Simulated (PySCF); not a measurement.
An unknown is described by computed data only.

Formula: C6H10NP.

* UV, strongest line: among the 8 lowest singlet transitions: S6 at 6.40 eV (194 nm, f = 0.242) [TDDFT CAM-B3LYP/def2-SVPD]
* UV, first state: lowest singlet excitation: 5.29 eV (234 nm, f = 0.150) [TDDFT CAM-B3LYP/def2-SVPD]
* NMR, other nuclei: isotropic shieldings of nuclei other than C and H, by class: 74 (1 N), 198 (1 P) ppm [GIAO PBE0/pcSseg-1]
* Rotational structure: rotational constants A, B, C: 2.381, 1.709, 1.089 GHz [GFN2-xTB]
* 13C NMR: chemical shifts (computed TMS as zero) by class: 179.6 (1 C), 134.7 (1 C), 134.0 (1 C), 36.4 (1 C), 27.7 (1 C), 22.3 (1 C) ppm [GIAO PBE0/pcSseg-1]
* Polarisability: 101.2 au [CAM-B3LYP/def2-SVPD]

Electronic properties: PySCF, gas phase, density fitting. Levels stand in brackets. Geometry: GFN2-xTB, one conformer, isolated molecule. Each NMR value is the plain mean over a class of atoms that symmetry, rotation or inversion makes alike.

**Question.** Give a SMILES that accounts for the data.

**Answer.** Numbering: `[CH3:1][CH2:2][c:3]1[p:4][cH:5][cH:6][n:7]1[CH3:8]`. 6 carbons fall into 6 classes; from least to most shielded: substituted aromatic carbon [C3] (179.6 ppm), aromatic CH next to a ring nitrogen [C6] (134.7 ppm), aromatic CH carbon [C5] (134.0 ppm), N-methyl carbon [C8] (36.4 ppm), benzylic-type carbon [C2] (27.7 ppm), methyl carbon [C1] (22.3 ppm). The other shieldings belong to: 74 ppm, pyrrole-type nitrogen [N7]; 198 ppm, phosphorus bonded to 2 C [P4]. The optimised geometry has point group C1 and is an asymmetric top. Structure: `CCc1pccn1C`. Computed isomers that give other values at the same levels: `CP(C)n1cccc1` (13C chemical shifts (computed TMS as zero) by class: 126.0 (2 C), 116.8 (2 C), 22.3 (2 C) ppm); `CCn1cpc(C)c1` (13C chemical shifts (computed TMS as zero) by class: 159.1 (1 C), 152.9 (1 C), 131.1 (1 C), 50.3 (1 C), 21.5 (1 C), 18.1 (1 C) ppm); `C=CC1=C(C)P1NC` (13C chemical shifts (computed TMS as zero) by class: 158.5 (1 C), 130.9 (1 C), 130.3 (1 C), 130.1 (1 C), 33.8 (1 C), 15.0 (1 C) ppm). The assignments are read from this structure; whether some other isomer fits the data as well wasn't checked.

The values belong to the conformer `[CH3:1][CH2:2][c:3]1[p:4][cH:5][cH:6][n:7]1[CH3:8]`: C1–C2–C3–P4 -89°.

Wall-clock times with 18 atoms in the input: PBE0/pcSseg-1 NMR shielding (4 runs), 32 to 99 s each; TDDFT CAM-B3LYP/def2-SVPD, 5.4 min. They ran on one thread of Arm Neoverse V1 or Intel Xeon at 2.5 GHz (where recorded). Each time covers all that its run computed. Some hosts were shared with other jobs.
